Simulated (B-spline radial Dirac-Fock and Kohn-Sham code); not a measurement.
# How core holes in Am³⁺ decay

System: americium as Am³⁺, configuration 1s2 2s2 2p6 3s2 3p6 3d10 4s2 4p6 4d10 4f14 5s2 5p6 5d10 5f5 6s2 6p6 7p1 (not the ground configuration).

Level of theory: a relativistic independent-particle model: LDA orbitals of the hole state, radiative multipoles to third order, Auger rates from the Coulomb interaction with a continuum orbital, Dirac-Fock energies; a radial B-spline solver.

Partial widths are in eV. Coster-Kronig decay leaves a hole in the same principal shell; its rates are the weakest part of the model, often 1.5 to 2.5 times too large and more for N holes. Holes without an open Auger channel, or with an unreliable SCF state, are not listed.

```csv
hole,radiative,Auger,Coster-Kronig,total,fluorescence yield,lifetime (fs)
K (1s),103,2.17,0,106,0.979,0.00624
L1 (2s),2.90,2.29,11.5,16.7,0.173,0.0394
L2 (2p1/2),4.98,3.14,2.54,10.7,0.467,0.0618
L3 (2p3/2),4.16,4.76,0,8.92,0.466,0.0738
M1 (3s),0.142,1.72,18.0,19.9,0.00712,0.0331
M2 (3p1/2),0.152,1.83,13.3,15.3,0.00994,0.0431
M3 (3p3/2),0.170,2.61,8.52,11.3,0.0151,0.0583
M4 (3d3/2),0.224,3.57,0.320,4.12,0.0543,0.160
M5 (3d5/2),0.206,3.84,0,4.04,0.0510,0.163
N1 (4s),0.00876,0.492,11.0,11.5,0.000763,0.0573
N2 (4p1/2),0.0106,0.534,11.7,12.2,0.000871,0.0538
N3 (4p3/2),0.00746,0.610,8.04,8.66,0.000862,0.0760
N4 (4d3/2),0.00501,0.725,4.99,5.72,0.000877,0.115
N5 (4d5/2),0.00384,0.829,5.49,6.32,0.000608,0.104
N6 (4f5/2),0.000167,0.369,0,0.369,0.000453,1.78
N7 (4f7/2),0.000150,0.449,0,0.449,0.000335,1.47
```

Values without a named source are computed, but for edge energies of neutral atoms, which are taken from tables.
